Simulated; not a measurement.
Two structures of CH$_{6}$AlFOS, singlet, reached by relaxing down either side of one saddle point (PBE0-D4/def2-TZVP). Energies are electronic, without zero-point energy. Program: an electronic-structure code. Basis: def2-TZVPP and def2-QZVPP. Cores are frozen in the correlated methods. Extrapolation: Hartree–Fock as exp(−7.88 √X), correlation as X^−2.97. First:

```json
{"atom": "Al1", "x (Å)": "-0.2350", "y (Å)": "0.5428", "z (Å)": "0.0993"}
{"atom": "O2", "x (Å)": "1.1001", "y (Å)": "1.4254", "z (Å)": "-0.5092"}
{"atom": "C3", "x (Å)": "-1.3499", "y (Å)": "-0.4542", "z (Å)": "-1.1366"}
{"atom": "F4", "x (Å)": "-0.8722", "y (Å)": "1.0892", "z (Å)": "1.5455"}
{"atom": "H5", "x (Å)": "1.3101", "y (Å)": "-0.5723", "z (Å)": "2.3383"}
{"atom": "S6", "x (Å)": "1.1125", "y (Å)": "-1.3428", "z (Å)": "1.2551"}
{"atom": "H7", "x (Å)": "1.4224", "y (Å)": "2.2137", "z (Å)": "-0.0764"}
{"atom": "H8", "x (Å)": "-0.7488", "y (Å)": "-0.9787", "z (Å)": "-1.8852"}
{"atom": "H9", "x (Å)": "-2.0253", "y (Å)": "0.2132", "z (Å)": "-1.6808"}
{"atom": "H10", "x (Å)": "-1.9696", "y (Å)": "-1.1946", "z (Å)": "-0.6233"}
{"atom": "H11", "x (Å)": "2.2557", "y (Å)": "-0.9415", "z (Å)": "0.6730"}
```

Second:

Al1  (-0.281, 0.111, 0.531)
O2  (1.205, 1.336, 0.012)
C3  (-1.124, -0.526, -1.097)
F4  (-1.032, 1.286, 1.456)
H5  (1.974, 0.955, 0.465)
S6  (0.998, -1.248, 1.757)
H7  (1.038, 2.205, 0.402)
H8  (-0.415, -1.052, -1.743)
H9  (-1.548, 0.300, -1.675)
H10  (-1.939, -1.221, -0.876)
H11  (1.124, -2.146, 0.766)
(Å)

Q: Which bonds change from the first to the second?

A: CH₄AlFO ([CH3][Al]([OH])[F]) + H₂S → CH₄AlFS ([CH3][Al]([F])[SH]) + H₂O (still joined by a long Al–O bond); bonds formed: O2–H5; dative contacts that become bonds: Al1–S6; bonds broken: H5–S6; bonds weakened to dative contacts: Al1–O2.

Q: Give the saddle point's structure and its height above each. (To be estimated.)

A: The calculation gives: 0.420 eV above the first and 0.671 eV above the second (CCSD(T) at an estimated basis limit (MP2 extrapolated from triple and quadruple zeta, plus CCSD(T) − MP2 in triple zeta)).
Al1  (-0.344, 0.410, 0.356)
O2  (1.232, 1.244, 0.057)
C3  (-1.192, -0.505, -1.123)
F4  (-1.225, 1.285, 1.460)
H5  (1.646, 0.265, 0.938)
S6  (1.153, -1.000, 1.662)
H7  (1.372, 2.157, 0.318)
H8  (-0.464, -1.014, -1.761)
H9  (-1.742, 0.200, -1.755)
H10  (-1.910, -1.253, -0.773)
H11  (1.474, -1.788, 0.622)
(Å)

T1 diagnostic: at most 0.012.

Labels in which every atom is bracketed show which atoms are joined, not bond orders.

For scale, one of the runs: CCSD(T)/def2-TZVPP, 261 basis functions, launched by `dft run in.yaml --threads 8 --pin off --events-out ev --progress --plain --max-ram 19148MiB`. Time: 100 s of wall clock on 8 CPU threads of an Arm Neoverse V1; the host was shared. Peak host memory: 6.1 GiB.
